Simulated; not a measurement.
Ag(IH)(OH) (C₃H₅AgN₂O). The state is a singlet with charge 0. Geometry r2SCAN-D4/def2-SVP.

Cartesian coordinates in Å:
```
Ag 0.4165 1.2708 1.8030
C 0.0058 0.1561 0.1749
C -0.9817 -0.6551 -1.7211
C 0.0993 -1.4429 -1.4569
N -1.0098 0.2986 -0.7193
N 0.6724 -0.9273 -0.3081
O 0.7179 2.4320 3.3676
H -1.7000 1.0359 -0.6347
H -1.7150 -0.6961 -2.5221
H 0.4960 -2.3078 -1.9817
H 1.4993 -1.2944 0.1484
H 1.4993 2.1302 3.8499
```

In the def2 sets Ag takes a core potential, while STO-3G treats all electrons; there is no spin–orbit coupling. No other spin state of charge 0 was run.

(1) Estimate the orbital energies around the gap (eV) with HF/STO-3G, PBE-D4/def2-SVP, PBE-D4/def2-TZVP, r2SCAN-D4/def2-TZVP, r2SCANh-D4/def2-TZVP.

Results:

(1) 
```
orbital  HF/STO-3G  PBE-D4/def2-SVP  PBE-D4/def2-TZVP  r2SCAN-D4/def2-TZVP  r2SCANh-D4/def2-TZVP
HOMO−13     -16.40           -11.78            -11.86               -12.28                -12.93
HOMO−12     -15.97           -11.74            -11.82               -12.27                -12.90
HOMO−11     -15.84           -11.49            -11.54               -11.94                -12.57
HOMO−10     -12.04            -9.98            -10.08               -10.39                -10.99
 HOMO−9     -11.64            -8.47             -8.61                -8.93                 -9.51
 HOMO−8     -10.90            -8.41             -8.56                -8.87                 -9.40
 HOMO−7      -8.77            -7.54             -7.64                -7.88                 -8.49
 HOMO−6      -7.02            -6.69             -6.80                -7.05                 -7.72
 HOMO−5      -6.88            -6.64             -6.74                -7.03                 -7.71
 HOMO−4      -6.20            -6.64             -6.74                -7.02                 -7.63
 HOMO−3      -5.87            -6.49             -6.57                -6.75                 -7.21
 HOMO−2      -5.87            -5.78             -5.96                -6.19                 -6.72
 HOMO−1      -5.27            -4.57             -4.80                -4.94                 -5.39
   HOMO      -3.87            -3.97             -4.25                -4.46                 -4.97
   LUMO       6.42            -1.14             -1.31                -1.15                 -0.81
 LUMO+1       7.80            -0.92             -1.11                -0.87                 -0.52
 LUMO+2       7.83            -0.34             -0.65                -0.04                  0.18
 LUMO+3       9.92            -0.20             -0.42                 0.13                  0.34
 LUMO+4      11.75             0.83              0.52                 1.06                  1.34
 LUMO+5      13.57             0.95              0.84                 1.27                  1.49
```

Cost: 5 timed runs behind this (inputs of 12 atoms) needed 0.35 to 6.5 s of wall time each (median 2.9 s), on 4 threads of Arm Neoverse V2. For example: PBE-D4/def2-SVP single point, 1.5 s; PBE-D4/def2-TZVP single point, 2.9 s; r2SCAN-D4/def2-TZVP single point, 5.5 s; r2SCANh-D4/def2-TZVP single point, 6.5 s. Launch command: `dft run in.yaml --threads 4 --pin off --events-out ev --progress --plain --max-ram 4787MiB`. The times give a sense of scale, and aren't a controlled comparison. The hosts were shared, and the program was a development build.
